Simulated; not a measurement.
A set of 12 reactions (redistribution), with CCSD(T)/CBS values in kJ/mol:

```tsv
reaction	ΔE
`[OH][Hf]([Cl])([Cl])[Cl]` + `C[Si]N(C)C` → `[CH3][Hf]([Cl])([Cl])[Cl]` + `CN(C)[Si]O`	44.4
`N[SiH2]F` + `N[Si](F)(F)[SiH3]` → `N[SiH2][Si](N)(F)F` + `F[SiH3]`	34.8
`S[SiH2][SiH2]CCl` + `[Cl][SnH3]` → `S[SiH2]Cl` + `ClC[SiH2][SnH3]`	-38.8
`OB[SiH2][AlH2]` + `CBCC` → `CB[CH2][AlH2]` + `C[SiH2]BO`	-67.4
`[GeH3][GeH2][GeH2][GeH2][GeH3]` + `[GeH3][S][GeH3]` → `[GeH3][GeH2][GeH2][GeH2][GeH2][GeH3]` + `[SH][GeH3]`	9.0
`C#C[O][Zn][CH3]` + `F[SiH2]C(F)S` → `[CH3][Zn][CH](F)S` + `C#CO[SiH2]F`	-9.4
`C[SiH](O)C=O` + `O[SiH2]C(F)F` → `O=C[SiH](O)O` + `C[SiH2]C(F)F`	-14.4
`[CH3][Cd][CH3]` + `NB(N)O[SiH3]` → `[CH3][Cd][NH2]` + `CB(N)O[SiH3]`	60.1
`C[Si](S)(Cl)Cl` + `C[Si](C)(O)Cl` → `C[Si](C)(Cl)Cl` + `C[Si](O)(S)Cl`	-10.1
`[SiH3]O[Si]O[SiH3]` + `[F][InH][Cl]` → `[SiH]O[SiH3]` + `[F][In]([Cl])[O][SiH3]`	151.3
`C[SiH](N)[SiH2]O` + `NC[O][GeH3]` → `O[SiH2][O][GeH3]` + `C[SiH](N)CN`	-191.5
`C[O][V](=[O])([OH])[OH]` + `[CH3][Zn][F]` → `[CH3][V](=[O])([OH])[OH]` + `C[O][Zn][F]`	120.9
```

Calculated with an electronic-structure code (gas phase, PBE0-D4/def2-TZVP geometries, no zero-point term in ΔE). CCSD(T)/CBS adds triple-zeta CCSD(T) − MP2 to the extrapolated MP2 energy (def2 sets, frozen cores). This one scheme is used for every species. DFT in def2-TZVPP. B3LYP here is the variant with VWN-RPA as its local correlation; programs differ in this. Elements past krypton have def2 core potentials. For Cd, Ge, Hf, In, Sn, V outer-core shells are correlated without core-valence functions, which leaves a few kJ/mol of doubt a bond. Scalar relativity is left out up to krypton. Each species was taken in one conformer, which may not be the lowest.

(1) Give the mean, mean absolute and largest difference (level minus CCSD(T)/CBS, kJ/mol) for: PBE-D4, r2SCAN-D4, B3LYP-D4, B2PLYP, PBE, r2SCAN, PBE0, MP2/def2-TZVPP, SCS-MP2/def2-TZVPP, CCSD/def2-TZVPP, CCSD(T)/def2-TZVPP, HF/def2-QZVPP, MP2/def2-QZVPP, HF/CBS(def2). (Best estimate.)

The largest T1 diagnostic in the set is 0.031, for `[CH3][V](=[O])([OH])[OH]` (customary mark 0.02).

CCSD(T)/CBS is a level of theory with its own doubt, and the functionals carry their triple-zeta basis error, so these figures describe this set and don't rank the functionals.

Results:

(1) Computed: 
```tsv
level	mean	mean absolute	largest
PBE-D4	7.2	8.2	35.7
r2SCAN-D4	5.2	5.4	20.7
B3LYP-D4	3.7	4.5	13.4
B2PLYP	3.1	3.4	18.0
PBE	7.7	8.1	36.5
r2SCAN	5.3	5.6	20.4
PBE0	6.2	6.3	22.8
MP2/def2-TZVPP	0.4	4.7	21.5
SCS-MP2/def2-TZVPP	0.0	2.5	7.7
CCSD/def2-TZVPP	-0.1	1.9	-9.3
CCSD(T)/def2-TZVPP	1.1	1.5	3.8
HF/def2-QZVPP	0.8	9.2	-29.2
MP2/def2-QZVPP	-0.4	4.8	17.6
HF/CBS(def2)	0.7	9.4	-29.8
```

Wall-clock times of runs on species here (4 to 20 atoms): PBE-D4/def2-TZVPP single point (48 runs), 0.65 to 14 s each on 2 to 11 threads, plus one NVIDIA H100 GPU for 4 of the runs; B3LYP-D4/def2-TZVPP single point (48 runs), 0.85 to 22 s each on 2 to 11 threads, plus one NVIDIA H100 GPU for 4 of the runs; PBE0-D4/def2-TZVP relaxation (48 runs), 2.8 s to 6.3 min each on 2 to 11 threads, plus one NVIDIA H100 GPU for 5 of the runs; CCSD(T)/def2-TZVPP single point (44 runs), 1.4 s to 16 min each on 2 to 11 threads, plus one NVIDIA H100 GPU for 4 of the runs. They ran on various AMD EPYC, Arm Neoverse and Intel Xeon processors (where recorded). Some hosts and some GPUs were shared, and the program was a development build.
